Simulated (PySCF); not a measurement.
**Finite-field polarisability of Rb⁺ (rubidium, charge +1)**

[Kr], closed-shell 1S. Calculation: PySCF 2.14, in ANO-RCC-VTZP (7s6p3d1f, 47 functions); the spin-free X2C one-electron Hamiltonian (Gaussian nucleus). Frozen: [Ar] 3d10. Energy changes in a uniform field (μhartree):

```
axis  F (au)        HF       MP2      CCSD   CCSD(T)
   x  0.0049  -101.413  -101.844  -101.777  -101.807
   x  0.0098  -405.692  -407.422  -407.153  -407.273
```

(1) Derive α along x at CCSD(T) from the two fields.

(2) And the mean polarisability at each level?

The basis has no added diffuse functions, which lowers α.

Results:

(1) With ΔE = −αF²/2 − γF⁴/24, α = −(16 ΔE(F) − ΔE(2F))/(6F²) = 8.480 bohr³.

(2) HF 8.447, MP2 8.483, CCSD 8.478, CCSD(T) 8.480 bohr³.
